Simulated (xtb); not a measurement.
xtb input (GFN1-xTB):

```bash
xtb mol.xyz --gfn 1 --opt tight --chrg 0 --uhf 2
```
mol.xyz:
```
2

Ga    -0.00000000    -0.00000000    -1.36955424
Ga     0.00000000     0.00000000     1.36955424
```

Output:

```
           -------------------------------------------------
          |                Calculation Setup                |
           -------------------------------------------------

           -------------------------------------------------
          |                 G F N 1 - x T B                 |
           -------------------------------------------------

        Reference                      10.1021/acs.jctc.7b00118
      * Hamiltonian:
        H0-scaling (s, p, d)           1.850000    2.250000    2.000000
        zeta-weighting                 0.000000
      * Dispersion:
        s8                             2.400000
        a1                             0.630000
        a2                             5.000000
        s9                             0.000000
      * Repulsion:
        kExp                           1.500000
        rExp                           1.000000
      * Coulomb:
        alpha                          2.000000
        third order                    atomic
        anisotropic                    false
      * Halogen bond correction:
        rad-scale                      1.300000
        damping                        0.440000

          ...................................................
          :                      SETUP                      :
          :.................................................:
          :  # basis functions                  20          :
          :  # atomic orbitals                  18          :
          :  # shells                            6          :
          :  # electrons                         6          :
          :  # halogen bonds                     0          :
          :  max. iterations                   250          :
          :  Hamiltonian                  GFN1-xTB          :
          :  restarted?                      false          :
          :  GBSA solvation                  false          :
          :  PC potential                    false          :
          :  electronic temp.          300.0000000     K    :
          :  accuracy                    1.0000000          :
          :  -> integral cutoff          0.2500000E+02      :
          :  -> integral neglect         0.1000000E-07      :
          :  -> SCF convergence          0.1000000E-05 Eh   :
          :  -> wf. convergence          0.2000000E-04 e    :
          :  Broyden damping             0.4000000          :
          :  net charge                          0          :
          :  unpaired electrons                  2          :
          ...................................................

 iter      E             dE          RMSdq      gap      omega  full diag
   1     -2.4792701 -0.247927E+01  0.324E+00    0.12       0.0  T
   2     -2.4792717 -0.156521E-05  0.194E+00    0.12       1.0  T
   3     -2.4792725 -0.841255E-06  0.150E-02    0.12       4.7  T
   4     -2.4792725 -0.146832E-09  0.702E-03    0.12      10.1  T
   5     -2.4792725 -0.420552E-10  0.513E-09    0.12  100000.0  T
   6     -2.4792725  0.399680E-14  0.501E-14    0.12  100000.0  T

[...]
     X       Y       Z
  -0.0000   0.0000  -0.0000  total (au/Debye):    0.000   0.000
 dE (eV)             :    0.000
 oscillator strength :  0.84764E-46

 SCC (total)                   0 d,  0 h,  0 min,  0.001 sec
 SCC setup                      ...        0 min,  0.000 sec (  1.622%)
 Dispersion                     ...        0 min,  0.000 sec (  0.300%)
 classical contributions        ...        0 min,  0.000 sec (  0.114%)
 integral evaluation            ...        0 min,  0.000 sec ( 28.066%)
 iterations                     ...        0 min,  0.000 sec (  8.822%)
 molecular gradient             ...        0 min,  0.000 sec ( 25.817%)
 printout                       ...        0 min,  0.001 sec ( 34.927%)

         :::::::::::::::::::::::::::::::::::::::::::::::::::::
         ::                     SUMMARY                     ::
         :::::::::::::::::::::::::::::::::::::::::::::::::::::
         :: total energy              -2.502403111142 Eh    ::
         :: gradient norm              0.000339080288 Eh/a0 ::
         :: HOMO-LUMO gap              0.843881924481 eV    ::
         ::.................................................::
         :: SCC energy                -2.515323923753 Eh    ::
         :: -> electrostatic           0.000000804947 Eh    ::
         :: repulsion energy           0.013410201058 Eh    ::
         :: dispersion energy         -0.000489388447 Eh    ::
         :: halogen bond corr.         0.000000000000 Eh    ::
         :: add. restraining           0.000000000000 Eh    ::
         :: total charge               0.000000000000 e     ::
         :::::::::::::::::::::::::::::::::::::::::::::::::::::

           -------------------------------------------------
          |                Property Printout                |
           -------------------------------------------------

    * Orbital Energies and Occupations

         #    Occupation            Energy/Eh            Energy/eV
      -------------------------------------------------------------
         1        2.0000           -0.5297185             -14.4144
         2        2.0000           -0.4672005             -12.7132
         3        1.0000           -0.2610719              -7.1041
         4        1.0000           -0.2610719              -7.1041 (HOMO)
         5        0.0000           -0.2300598              -6.2602 (LUMO)
         6                         -0.1822250              -4.9586
         7                         -0.1822250              -4.9586
         8                         -0.1437235              -3.9109
         9                         -0.1437235              -3.9109
        10                          0.0764602               2.0806
        11                          0.0915983               2.4925
        12                          0.0915983               2.4925
        13                          0.1414518               3.8491
        14                          0.2286900               6.2230
        15                          0.2286900               6.2230
       ...                                ...                  ...
        18                          1.1154311              30.3524
      -------------------------------------------------------------
                  HL-Gap            0.0310121 Eh            0.8439 eV
             Fermi-level           -0.3046864 Eh           -8.2909 eV

  Mulliken/CM5 charges         n(s)   n(p)   n(d)
     1Ga    0.00000  0.00000   1.710  1.087  0.203
     2Ga    0.00000  0.00000   1.710  1.087  0.203

Wiberg/Mayer (AO) data.
largest (>0.10) Wiberg bond orders for each atom

 ---------------------------------------------------------------------------
     #   Z sym  total        # sym  WBO       # sym  WBO       # sym  WBO
 ---------------------------------------------------------------------------
     1  31 Ga   1.958 --     2 Ga   1.958
     2  31 Ga   1.958 --     1 Ga   1.958
 ---------------------------------------------------------------------------

Topologies differ in total number of bonds
Writing topology from bond orders to xtbtopo.mol

 dipole moment from electron density (au)
     X       Y       Z
  -0.0000   0.0000   0.0000  total (Debye):    0.000

           -------------------------------------------------
          |                Geometry Summary                 |
           -------------------------------------------------

      molecular mass/u    :      139.4461321
   center of mass at/Å    :        0.0000000       0.0000000       0.0000000
  moments of inertia/u·Å² :        0.0000000E+00   0.1929756E+03   0.1929756E+03
rotational constants/cm⁻¹ :             Infinity   0.8735628E-01   0.8735628E-01

 * 1 selected distances

     #   Z          #   Z                                           value/Å
     0   0          0   0                                         0.0000000 (max)
Note: The following floating-point exceptions are signalling: IEEE_DIVIDE_BY_ZERO IEEE_DENORMAL
normal termination of xtb

 * 0 distinct bonds (by element types)

   Z      Z             #   av. dist./Å        max./Å        min./Å

optimized geometry written to: xtbopt.xyz

           -------------------------------------------------
          | TOTAL ENERGY               -2.502403111142 Eh   |
          | GRADIENT NORM               0.000339080288 Eh/α |
          | HOMO-LUMO GAP               0.843881924481 eV   |
           -------------------------------------------------

------------------------------------------------------------------------
------------------------------------------------------------------------
 total:
 SCF:
 ANC optimizer:
```
